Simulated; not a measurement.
Input for the program: R-SVWN5/def2-TZVPPD on H2O (SMILES O). The basis file is the Basis Set Exchange's JSON of that set.

Input:
```yaml
crystal:
  periodic: [false, false, false]
  atoms:
    - {symbol: O, position_ang: [-0.00000000, 0.00000000, 0.38961139]}
    - {symbol: H, position_ang: [0.00000000, 0.76498632, -0.19485569]}
    - {symbol: H, position_ang: [0.00000000, -0.76498632, -0.19485569]}
basis:
  gaussian:
    orbitals: def2-TZVPPD.json
hamiltonian:
  xc: {name: SVWN5}
scf: {lower_state_search: off}
```

It printed:

```
WARN dft: RAYON_NUM_THREADS=4 ignored (pool sized by the plan → 4); use --threads N
Functional definition: SVWN5
these checks for a lower state are left out or cut short: stability, starts, cluster_reference, orbital_swaps, neighbouring_geometries, increment
integrals: 0.01 GiB planned
302 factors; their error is unknown
mean field: 0.13 GiB planned
mean field evaluation 1: about -2059.8010 eV, gradient 6.1e1 eV
mean field evaluation 2: about -2030.4587 eV, gradient 1.3e2 eV
mean field evaluation 4: about -2065.5603 eV, gradient 1.1e0 eV
mean field evaluation 8: about -2065.5598 eV, gradient 1.2e-2 eV
mean field -2065.55984252 eV, -75.9079241259 hartree, gradient 8.8e-7 eV, S^2 0.000000; 0 other end points of the search recorded, 0 dependent functions left out
reference -2065.55988018 eV, -75.9079255098 hartree; 5, 5 occupied and 69, 69 virtual orbitals, 302 factors
Total energy: -2065.55988018 eV, -75.9079255098 hartree
Checks for a lower state left out: stability, starts, cluster_reference, orbital_swaps, neighbouring_geometries, increment
```

The calculation finished and met its thresholds.

Cost: about 0.4 core-seconds (a rough figure).
